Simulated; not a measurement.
Mn18+, configuration [He] 2s2 2p3.

All-electron calculation, scalar-relativistic Kohn-Sham, MS2 meta-GGA, spin-unpolarised, spherical densities, finite nucleus; meta-GGA in the generalised Kohn-Sham scheme; Fermi nuclear charge, rms radius 3.7057 fm. Program: a radial shooting solver on a logarithmic mesh with Libxc functionals.

Energy parts (eV):
part                      energy
total                 -24982.147
kinetic                25323.754
electron-nucleus      -53031.752
Hartree                 3522.776
exchange-correlation    -796.925

Orbitals (lengths in bohr, moments of r in powers of bohr):
1s: occ. 2; eigenvalue (eV) -7317.729; <1/r> 25.00
2s: occ. 2; eigenvalue (eV) -1473.758; <1/r> 5.662
2p: occ. 3; eigenvalue (eV) -1379.451; <1/r> 5.546
3s: occ. 0; eigenvalue (eV) -583.6611; <1/r> 2.289
3p: occ. 0; eigenvalue (eV) -554.8243; <1/r> 2.245
3d: occ. 0; eigenvalue (eV) -522.1360; <1/r> 2.173

The highest occupied level is 2p at -1379.5 eV. The density falls to 0.001 e/bohr^3 at r = 0.84 bohr.

Time and hardware: the calculation behind this needed 0.05 s on one thread (processor not recorded).
